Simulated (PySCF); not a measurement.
CH₃Cl₂NSi₂. Atoms are numbered in the order given.

```xyz
9

Cl     1.4629    -0.0990     1.6626
Si     0.2532     0.0212     0.0000
Cl     1.4629    -0.0990    -1.6626
C     -0.9838     1.4732     0.0000
N     -2.1553     0.9414     0.0000
Si    -1.8965    -0.8514     0.0000
H     -0.8608     2.5718     0.0000
H     -2.4408    -1.5063    -1.2190
H     -2.4408    -1.5063     1.2190
```
Charge 0, spin multiplicity 1.

Geometry: ωB97X-D3(BJ)/def2-SVP. This is a generated structure with no PubChem entry under its InChIKey; it may be hypothetical.

All values below come from PBE/def2-TZVP in PySCF.

ESP charges are fitted to the potential on shells at 1.4 to 2.0 van der Waals radii. Atomic charges (e):

```tsv
atom	IAO	Mulliken	ESP fit	meta-Löwdin
Cl1	-0.28	-0.19	-0.05	-0.25
Si2	0.72	0.37	-0.10	0.62
Cl3	-0.28	-0.19	-0.05	-0.25
C4	-0.22	-0.09	0.25	-0.17
N5	-0.47	-0.20	-0.46	-0.39
Si6	0.55	0.18	0.47	0.44
H7	0.15	0.12	0.07	0.13
H8	-0.09	0.00	-0.06	-0.06
H9	-0.09	0.00	-0.06	-0.06
```

Computed Mayer and Wiberg (Löwdin basis) orders of the bonds:
| bond | Mayer | Wiberg |
|---|---|---|
| Cl1–Si2 | 1.17 | 1.86 |
| Si2–Cl3 | 1.17 | 1.86 |
| Si2–C4 | 0.88 | 1.08 |
| C4–N5 | 1.86 | 2.30 |
| Si2–Si6 | 0.91 | 1.02 |
| N5–Si6 | 1.01 | 1.19 |
| C4–H7 | 0.90 | 0.88 |
| Si6–H8 | 0.92 | 0.94 |
| Si6–H9 | 0.92 | 0.94 |
